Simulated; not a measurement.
C₈S⁺, relaxed as a doublet with UKS PBE0-D4/def2-SVP, starting from the GFN1-xTB geometry. Force threshold 0.02 eV/Å.

Another isomer (doublet) lies 1.11 eV lower at PBE0-D4/def2-TZVP; other spin states weren't run for this one.

Start:

Cartesian coordinates in Å:
```
S -1.700 1.806 -0.702
C 0.884 -1.169 -1.249
C 1.181 -1.160 1.149
C -1.069 1.308 0.777
C 0.516 -0.319 1.830
C -0.792 0.668 -1.546
C 1.334 -1.512 -0.113
C 0.019 -0.261 -1.702
C -0.372 0.638 1.557
```

Task: Estimate the energy that the relaxation releases and the steps that it takes.

Result: 0.12 eV, in 16 steps; 39 s on 4 threads of Arm Neoverse V2 on a shared host. No frequencies were taken in this run, so the end may be a saddle point.

Task: Does the start keep its bonding and symmetry?

Result: By distances, no bond broke or formed. The bond that changes most is C4–C9, from 1.24 to 1.26 Å (atoms count from 1). Point group C2v at the start, Cs at the end, both within 0.05 Å.

Task: Predict the relaxed structure.

Result: 
Cartesian coordinates in Å:
```
S -1.710 1.818 -0.702
C 0.856 -1.120 -1.139
C 1.136 -1.123 1.057
C -1.109 1.357 0.796
C 0.513 -0.316 1.835
C -0.778 0.659 -1.489
C 1.436 -1.626 -0.125
C 0.020 -0.268 -1.727
C -0.364 0.620 1.495
```
Bond lengths: 7 × C–C 1.25 to 1.33 Å; 2 × C–S 1.68 Å.
